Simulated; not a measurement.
`[CH3][SnH2][GeH3]` + `OB[CH2][AlH2]` → `[CH3][SnH2][CH2][AlH2]` + `O[BH][GeH3]`  (redistribution)

Isolated molecules relaxed with PBE0-D4/def2-TZVP; ΔE leaves out vibrations. CCSD(T)/CBS is the MP2 limit (def2-TZVPP, def2-QZVPP) plus CCSD(T) − MP2 in def2-TZVPP, frozen cores. Functionals use def2-TZVPP. B3LYP here is the variant with VWN-RPA as its local correlation; programs differ in this. def2 core potentials past Kr. For Ge, Sn outer-core shells are correlated without core-valence functions, which leaves a few kJ/mol of doubt a bond. Scalar relativity is left out up to krypton. Each species was taken in one conformer, which may not be the lowest.

**Question.** Is it downhill or uphill in electronic energy at CCSD(T)/CBS, and by how much? (An estimate is asked.)

**Answer.** The program gave: Uphill: ΔE = +20.3 kcal/mol.

**Question.** What do these levels give: r2SCAN-D4, B3LYP-D4, ωB97M-V, PBE, PBE0, MP2/def2-TZVPP? (Best estimate.)

**Answer.** Computed: r2SCAN-D4 23.0, B3LYP-D4 22.9, ωB97M-V 22.5, PBE 22.7, PBE0 23.2, MP2/def2-TZVPP 21.0 kcal/mol.

Largest T1 diagnostic among the species: 0.013.

In def2-TZVPP, CCSD(T) changes the Hartree–Fock value by −3.3 kcal/mol (the triples alone add −0.6 kcal/mol) and MP2 changes it by −2.6 kcal/mol.

Wall-clock times of runs on species here (8 to 13 atoms): PBE0-D4/def2-TZVPP single point (4 runs), 1.4 to 3.8 s each; CCSD(T)/def2-TZVPP single point (4 runs), 32 s to 4.4 min each. They ran on 2 to 4 threads of various AMD EPYC, Arm Neoverse and Intel Xeon processors. The hosts were shared, and the program was a development build.
